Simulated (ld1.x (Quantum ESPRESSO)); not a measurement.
**Se (Z = 34): PAW pseudisation with BLYP, scalar-relativistic reference atom.**

| Item | Value |
| --- | --- |
| Element | selenium (Se) |
| Generator | ld1.x (Quantum ESPRESSO) 7.5 |
| Type | PAW |
| Functional | BLYP |
| Relativity | scalar-relativistic |
| Frozen core | [Ne] |
| Valence charge | 24 |
| Reference configuration | 3s2 3p6 3d10 4s2 4p3 (charge +1) |
| Partial waves | 3s (bound): rcut 0.75, rcutus 0.85 bohr; 4s (bound): rcut 0.75, rcutus 0.85 bohr; 3p (bound): rcut 0.80, rcutus 0.85 bohr; 4p (bound): rcut 0.80, rcutus 0.85 bohr; 3d (bound): rcut 0.60, rcutus 0.70 bohr; 3d channel at -4.05 Ry: rcut 0.60, rcutus 0.70 bohr; 4f channel at 0.05 Ry: rcut 0.80, rcutus 0.85 bohr |
| Local potential | all-electron potential smoothed inside 0.80 bohr (lloc = -1) |
| Core correction | Bessel-smoothed model core inside 0.55 bohr |
| Augmentation charge | BESSEL, radius 0.60 bohr |

All-electron outer shells of the reference configuration (BLYP, scalar-relativistic, ld1.x):

```
shell  level (eV)  outermost node (bohr)  outermost maximum (bohr)
   2p    -1424.67                      –                      0.13
   3s     -223.64                   0.24                      0.50
   3p     -163.22                   0.21                      0.50
   3d      -63.47                      –                      0.45
   4s      -26.76                   0.70                      1.49
   4p      -15.27                   0.74                      1.75
```

**Question.** Is a potential produced?

**Answer.** No. ld1.x (Quantum ESPRESSO) 7.5 stopped with "compute_chi: chi too large beyond r_c": the function χ = (ε − T − V_loc)φ does not vanish beyond the cutoff radius.

Timing: the calculation behind this lasted 0.08 s of wall time on one thread (processor not recorded).
